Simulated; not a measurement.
A set of 12 reactions (redistribution), with CCSD(T)/CBS values in kJ/mol:

```tsv
reaction	ΔE
`[SiH3][O][GaH2]` + `BOB(F)S` → `FB(S)O[SiH3]` + `B[O][GaH2]`	-5.5
`[OH][Ta]([OH])([OH])([OH])[Cl]` + `[OH][Ge]([F])([Cl])[Cl]` → `[OH][Ta]([OH])([OH])([Cl])[Cl]` + `[OH][Ge]([OH])([F])[Cl]`	6.7
`CB([SeH])[SeH]` + `C[SiH](F)[GeH3]` → `C[SiH](F)[SeH]` + `C[B]([GeH3])[SeH]`	7.5
`C[Si](F)(F)[SiH3]` + `BC#CBO` → `B[Si](F)(F)[SiH3]` + `CC#CBO`	122.9
`CO[Si](C)(N)Cl` + `[OH][Al]([SH])[SH]` → `CO[Si](C)(N)O` + `[SH][Al]([SH])[Cl]`	-25.6
`O[SiH2]I` + `F[CH2][GeH2][Br]` → `O[SiH](I)CF` + `[GeH3][Br]`	-10.1
`FB1[SiH2][SiH2]1` + `C[S][Zn][SH]` → `SB1[SiH2][SiH2]1` + `C[S][Zn][F]`	32.7
`C[SiH2]BS` + `N[SiH2]O[SiH2][SiH3]` → `C[SiH2]O[SiH2]N` + `[SiH3][SiH2]BS`	-21.8
`CCBO[SiH3]` + `SB(Cl)Cl` → `[SiH3]OBS` + `CCB(Cl)Cl`	-14.8
`[CH3][GeH2][SiH2]Cl` + `O[Si](O)(Cl)Cl` → `O[Si](O)(Cl)[SiH2]Cl` + `[CH3][GeH2][Cl]`	43.0
`[CH3][GeH]([OH])[F]` + `[F][In]([Cl])[GeH3]` → `[CH3][Ge]([OH])([F])[Cl]` + `[F][InH][GeH3]`	40.6
`C[SiH2][SiH](O)Cl` + `CO[SiH](N)O` → `CO[Si@@H](O)[Si@@H](O)Cl` + `C[SiH2]N`	40.3
```

Calculated with an electronic-structure code (gas phase, PBE0-D4/def2-TZVP geometries, no zero-point term in ΔE). CCSD(T)/CBS is the MP2 limit (def2-TZVPP, def2-QZVPP) plus CCSD(T) − MP2 in def2-TZVPP, frozen cores. This one scheme is used for every species. Functionals use def2-TZVPP. B3LYP here is the variant with VWN-RPA as its local correlation; programs differ in this. def2 core potentials past Kr. For Br, Ga, Ge, I, In, Se, Ta outer-core shells are correlated without core-valence functions, which leaves a few kJ/mol of doubt a bond. Scalar relativity is left out up to krypton. One conformer a species, not always the lowest.

(1) Give the mean, mean absolute and largest difference (level minus CCSD(T)/CBS, kJ/mol) for: PBE-D4, r2SCAN-D4, PBE0-D4, B3LYP-D4, ωB97X-V, ωB97M-V, B2PLYP, r2SCAN, PBE0, B3LYP, MP2/def2-TZVPP, CCSD/def2-TZVPP, CCSD(T)/def2-TZVPP, SCS-MP2/def2-QZVPP. (An estimate is asked.)

The largest T1 diagnostic in the set is 0.018, for `[OH][Ta]([OH])([OH])([OH])[Cl]` (customary mark 0.02).

CCSD(T)/CBS is a level of theory with its own doubt, and the functionals carry their triple-zeta basis error, so these figures describe this set and don't rank the functionals.

Answers

(1) The calculation gave: 
```
             level  mean  mean absolute  largest
            PBE-D4  -0.3            3.7      8.5
         r2SCAN-D4   0.6            2.9      8.6
           PBE0-D4  -0.4            2.9     -7.1
          B3LYP-D4   0.3            3.9      7.7
           ωB97X-V  -0.6            3.1     -6.1
           ωB97M-V   0.8            3.0      8.8
            B2PLYP   0.5            2.5      4.6
            r2SCAN   0.7            3.0      8.3
              PBE0   0.0            3.1      6.8
             B3LYP   0.9            3.9     10.4
    MP2/def2-TZVPP  -0.2            2.2     -4.1
   CCSD/def2-TZVPP  -0.3            2.2      5.6
CCSD(T)/def2-TZVPP  -0.3            1.6     -5.9
SCS-MP2/def2-QZVPP  -0.6            1.9     -4.5
```

Wall times of runs on species here (5 to 15 atoms): PBE-D4/def2-TZVPP single point (48 runs), 0.75 to 15 s each on 2 to 8 threads, plus one NVIDIA H100 GPU for 6 of the runs; r2SCAN-D4/def2-TZVPP single point (48 runs), 1.6 to 20 s each on 2 to 8 threads, plus one NVIDIA H100 GPU for 6 of the runs; wB97X-V/def2-TZVPP single point (48 runs), 2.5 to 16 s each on 2 to 8 threads, plus one NVIDIA H100 GPU for 6 of the runs; CCSD(T)/def2-QZVPP single point (2 runs), 11 to 14 s each on one NVIDIA H100 GPU, with 2 threads; PBE0-D4/def2-TZVP relaxation (48 runs), 4.6 s to 2.2 min each on 2 to 8 threads, plus one NVIDIA H100 GPU for 9 of the runs; PBE0-D4/def2-TZVP vibrational analysis (35 runs), 21 s to 4 min each on 2 to 8 threads, plus one NVIDIA H100 GPU for one of the runs. They ran on various AMD EPYC, Arm Neoverse and Intel Xeon processors (where recorded). Some hosts and some GPUs were shared with other jobs. The program was a development build.
